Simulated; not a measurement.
# Ligand exchange: GaH2F + InH2(SH) → GaH2(SH) + InH2F

Species: GaH2F `[F][GaH2]`, singlet; InH2(SH), singlet; GaH2(SH), singlet; InH2F `[F][InH2]`, singlet. The partners trade F for SH: Ga–F and In–SH bonds give way to Ga–SH and In–F.

Shapes, held fixed at every level: PBE0-D4/def2-TZVP. Programs: an electronic-structure code. The zero-point and thermal change to 298 K, harmonic and unscaled (PBE0-D4/def2-TZVP), is +0.1 kJ/mol.

(1) Estimate ΔH(298 K) of this reaction.

Results:

(1) The highest level, CCSD(T)/def2-TZVPP, gives ΔH(298 K) = +24.2 kJ/mol; the levels span +18.8 to +27.4. The column of differences is taken from that level and isn't an error. No measured value is set beside it here. For atoms past krypton def2 sets carry core potentials with scalar relativity. Relativity is left out for Ga. Outer-core shells of Ga, In are correlated, in sets that cover them unevenly. Core time is wall time times threads, on shared x86 and Arm servers, and rough.

```json
{"level": "HF/def2-TZVPP", "kind": "Hartree–Fock", "ΔH(298 K) (kJ/mol)": "+27.4", "less CCSD(T)/def2-TZVPP": "+3.2", "core time (sum over the molecules)": "–"}
{"level": "B3LYP-D4/def2-TZVPP", "kind": "global hybrid", "ΔH(298 K) (kJ/mol)": "+18.8", "less CCSD(T)/def2-TZVPP": "-5.4", "core time (sum over the molecules)": "15 s"}
{"level": "BHLYP-D4/def2-TZVPP", "kind": "global hybrid", "ΔH(298 K) (kJ/mol)": "+22.6", "less CCSD(T)/def2-TZVPP": "-1.6", "core time (sum over the molecules)": "14 s"}
{"level": "wB97M-V/def2-TZVPP", "kind": "range-separated hybrid", "ΔH(298 K) (kJ/mol)": "+20.9", "less CCSD(T)/def2-TZVPP": "-3.3", "core time (sum over the molecules)": "36 s"}
{"level": "wB97X-V/def2-TZVPP", "kind": "range-separated hybrid", "ΔH(298 K) (kJ/mol)": "+19.9", "less CCSD(T)/def2-TZVPP": "-4.3", "core time (sum over the molecules)": "27 s"}
{"level": "MP2/def2-SVP", "kind": "perturbation theory", "ΔH(298 K) (kJ/mol)": "+26.6", "less CCSD(T)/def2-TZVPP": "+2.4", "core time (sum over the molecules)": "–"}
{"level": "CCSD(T)/def2-TZVPP", "kind": "coupled cluster or CI", "ΔH(298 K) (kJ/mol)": "+24.2", "less CCSD(T)/def2-TZVPP": "0.0", "core time (sum over the molecules)": "62 s"}
```

Wall times with 4 to 5 atoms in the input: CCSD(T)/def2-SVP single point (4 runs), 0.7 to 2.3 s each; BHLYP-D4/def2-TZVPP single point (4 runs), 0.85 to 2.7 s each; B3LYP-D4/def2-TZVPP single point (4 runs), 1 to 2.4 s each; wB97X-V/def2-TZVPP single point (4 runs), 2 to 4.5 s each; wB97M-V/def2-TZVPP single point (4 runs), 2.9 to 6 s each; CCSD(T)/def2-TZVPP single point (4 runs), 5.5 to 10 s each; PBE0-D4/def2-TZVP vibrational analysis (4 runs), 18 to 30 s each. They ran on 2 threads (processor not recorded). The times give a sense of scale, and aren't a controlled comparison. The program was a development build.
